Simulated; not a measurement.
Ionisation ladder of curium, from Cm LXXXIX to Cm XCVI. Each ion is in the ground configuration listed by NIST, and IE = E(next ion) - E(this ion), with E = 0 for the bare nucleus. Method: Dirac Kohn-Sham, relativistic LDA (MacDonald-Vosko exchange, VWN5 correlation), spin-unpolarised, spherical densities, finite nucleus; open shells fill j = l - 1/2 first; Fermi nuclear charge, rms radius 5.8153 fm; computed with a radial shooting solver on a logarithmic mesh with Libxc functionals.

Cm LXXXIX: configuration [He] 2s2 2p4; IE, Delta-SCF (eV) 28640; <r> HOMO (bohr) 0.0519; IE, NIST (eV) 28700; kind theory; error (eV) -59.9
Cm XC: configuration [He] 2s2 2p3; IE, Delta-SCF (eV) 29100; <r> HOMO (bohr) 0.0517; IE, NIST (eV) 29100; kind theory; error (eV) -0.3
Cm XCI: configuration [He] 2s2 2p2; IE, Delta-SCF (eV) 34632; <r> HOMO (bohr) 0.0414; IE, NIST (eV) 34600; kind theory; error (eV) +31.6
Cm XCII: configuration [He] 2s2 2p1; IE, Delta-SCF (eV) 35213; <r> HOMO (bohr) 0.0411; IE, NIST (eV) 35200; kind theory; error (eV) +13.0
Cm XCIII: configuration [He] 2s2; IE, Delta-SCF (eV) 36004; <r> HOMO (bohr) 0.0512; IE, NIST (eV) 36000; kind theory; error (eV) +3.7
Cm XCIV: configuration [He] 2s1; IE, Delta-SCF (eV) 36433; <r> HOMO (bohr) 0.0511; IE, NIST (eV) 36493; kind theory; error (eV) -59.9
Cm XCV: configuration [He]; IE, Delta-SCF (eV) 143375; <r> HOMO (bohr) 0.0128; IE, NIST (eV) 143311; kind theory; error (eV) +63.7
Cm XCVI: configuration 1s1; IE, Delta-SCF (eV) 145430; <r> HOMO (bohr) 0.0127; IE, NIST (eV) 145740; kind theory; error (eV) -309.8

Reference values: NIST Atomic Spectra Database (exp. = measured, semi-emp. = semi-empirical, theory = theoretical value adopted there). Errors are taken from the NIST values before rounding. The ionisation energy per charge of the ion left behind rises most, in proportion, at Cm XCV ([He]), from 387.59 to 1509.2 eV. Spin polarisation and multiplet splitting are left out, so open shells lie too high by an amount that depends on their filling.

Beside tabulated values, note that spin-unpolarised runs miss the spin-polarisation part of the exchange energy of open shells.

Cost: 8 timed runs behind this took 0.02 to 0.04 s of wall time each (median 0.03 s), on one thread (processor not recorded).
